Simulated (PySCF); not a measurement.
C₂H₄ClNSi, SMILES Cl[Si@H]1C=NC1. Atoms are numbered in the order given.

```xyz
9

Cl     1.9572    -0.2195    -0.2133
Si     0.0663     0.1456     0.5470
C     -1.1922     1.1430    -0.4230
N     -2.0585     0.1946    -0.4824
C     -1.3833    -0.9941     0.0890
H      0.2476     0.5101     1.9827
H     -1.4103     2.1465    -0.8127
H     -1.9842    -1.4773     0.8756
H     -1.1909    -1.7412    -0.6969
```

Geometry optimised at PBE0-D3(BJ)/def2-SVP. The structure was generated by enumeration; whether it is a known compound was not checked.

Calculation: PySCF with PBE0/def2-TZVP.

Atomic charges (e):

```tsv
atom	Mulliken	Löwdin	meta-Löwdin	IAO
Cl1	-0.24	0.21	-0.29	-0.31
Si2	0.40	0.00	0.75	0.89
C3	-0.17	-0.30	-0.21	-0.27
N4	?	0.11	-0.20	-0.24
C5	-0.26	-0.38	-0.36	-0.45
H6	?	-0.03	-0.09	-0.12
H7	?	0.12	0.13	0.16
H8	?	0.13	0.13	0.16
H9	?	0.13	0.14	0.17
```

**Question.** What belongs in the gaps? (An estimate is asked for; the answer gives what the named calculation found.)

**Answer.** 
- N4, Mulliken: -0.13
- H6, Mulliken: 0.00
- H7, Mulliken: 0.13
- H8, Mulliken: 0.13
- H9, Mulliken: 0.14

Computed Mayer and Wiberg (Löwdin basis) orders of the bonds:
```tsv
bond	Mayer	Wiberg
Cl1–Si2	1.15	1.82
Si2–C3	0.97	1.10
C3–N4	1.87	2.24
Si2–C5	0.98	1.09
N4–C5	0.96	1.28
Si2–H6	0.92	0.91
C3–H7	0.93	0.90
C5–H8	0.94	0.89
C5–H9	0.93	0.88
```
